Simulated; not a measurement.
FH3S3Zr (`[F][Zr]([SH])([SH])[SH]`). Charge 0, multiplicity 1. Correlated methods include outer-core shells of Zr, which these sets cover unevenly. Zr takes the def2 core potential.

Z-matrix (Å, degrees):
```
Zr
S 1 2.425
S 1 2.425 2 107.0
F 1 1.893 2 111.8 3 -122.7
S 1 2.425 2 107.1 3 114.5
H 2 1.350 1 90.5 3 163.1
H 3 1.350 1 90.5 2 -82.3
H 5 1.350 1 90.5 2 163.0
```

Task: Give the diagnostics of a CCSD(T)/def2-TZVPP run (frozen core, the Gaussian-basis code of the program). (An estimate is asked.)

Result: The calculation gave: T1 = 0.0182, largest single amplitude 0.034, largest double 0.019, (T) share of the correlation energy 4.6 %, 12 CCSD cycles. The RHF solution is stable towards an unrestricted one. T1 lies under the customary mark of 0.02 for closed shells.
